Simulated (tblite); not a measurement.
Question: What does the GFN2-xTB structure of `C1=C([C@H]1C1CCC1)[SiH2]CCl` look like in three dimensions?

Answer: 
```
atom  x, y, z in Å
Cl1    4.4604   -1.3080    1.1409
C2     3.2664   -0.5194    0.0705
Si3    1.9771    0.4034    1.1435
C4     0.7928    1.1784   -0.0544
C5     0.1341    2.1885   -0.5641
C6    -0.2053    0.8708   -1.1612
C7    -1.4993    0.1570   -0.8471
C8    -2.1405    0.4102    0.5286
C9    -2.2295   -1.1049    0.7601
C10   -1.3671   -1.3387   -0.4877
H11    3.8274    0.1464   -0.5816
H12    2.8300   -1.3070   -0.5398
H13    1.2862   -0.5833    1.9775
H14    2.6607    1.4178    1.9461
H15   -0.0727    3.2306   -0.5846
H16    0.1843    0.6259   -2.1487
H17   -2.2057    0.3174   -1.6656
H18   -3.0872    0.9464    0.5160
H19   -1.4600    0.9072    1.2181
H20   -1.8090   -1.4620    1.6976
H21   -3.2405   -1.4942    0.6582
H22   -1.7660   -2.0412   -1.2164
H23   -0.3412   -1.6142   -0.2500
```

Any rigid rotation of these coordinates is as good. Atoms count from 1 in this order. The 2 C–Si bonds span 1.854 Å (Si3–C4, drawn single) to 1.914 Å (C2–Si3, drawn single), a spread of 0.060 Å. Si3 (SiH2 silicon) is distorted tetrahedral (angles from 105.6° to 112.0°). The 4-membered ring C7–C8–C9–C10 has internal angles of 89.3° to 89.8° (sum 358°, against 360° for a flat polygon); it is slightly puckered (a soft mode that the optimisation may not have finished), 0.06 Å rms from its mean plane, widest ring torsion 10°. The 3-membered ring C4–C5–C6 has internal angles of 51.6° to 65.6°.

Bonds between heavy atoms (Å): Cl1–C2 1.787, C2–Si3 1.914, Si3–C4 1.854, C4=C5 1.309, C5–C6 1.486, C6–C7 1.511, C7–C8 1.539, C8–C9 1.535, C9–C10 1.535, C4–C6 1.522, C7–C10 1.544.

Computed geometry: GFN2-xTB, gas phase.

Point group: C1 (no symmetry element, even within 0.4 Å). Its GFN2-xTB frequencies are all real (lowest 15 cm⁻¹). One conformer, not necessarily the lowest (Cl1–C2–Si3–C4 180°, C2–Si3–C4–C5 -126°, C5–C6–C7–C8 -29°, C4–C5–C6–C7 105°, C6–C7–C8–C9 -128°, C7–C8–C9–C10 10°, C8–C9–C10–C7 -10°).

Wall times with 23 atoms in the input: GFN2-xTB harmonic vibrations run, 2.3 s; GFN2-xTB geometry optimisation, 4.6 s. They ran on one thread of Arm Neoverse N1. This isn't a like-for-like benchmark. The hosts were shared with other jobs.
